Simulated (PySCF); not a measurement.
The scaffold SiH2Cl-X carries different groups X. All species are isolated molecules in the gas phase. One relaxed conformer stands for each flexible species; it need not be the lowest. Strings in code marks are SMILES.

Method: B3LYP-D3(BJ)/def2-TZVP // PBE0-D4/def2-TZVP (PySCF 2.14.0). B3LYP has the VWN-RPA correlation part, as in Gaussian. Excitations are Tamm–Dancoff values on a coarser integration grid. The basis has no diffuse functions, so Rydberg states are missing or too high.

| species | HOMO (eV) | S1–T1 gap (TDA) (eV) | LUMO (eV) |
|---|---|---|---|
| X = methoxy (`CO[SiH2]Cl` (C–O–Si–Cl torsion 180°)) | -8.24 | 0.28 | – |
| X = cyano | -9.42 | 0.89 | -1.58 |
| X = mercapto (`S[SiH2]Cl` (H–S–Si–Cl torsion 70°)) | -7.66 | 0.48 | -0.25 |
| X = thioformyl (`Cl[SiH2]C=S` (S–C–Si–Cl torsion 180°)) | -6.62 | 0.59 | -3.32 |
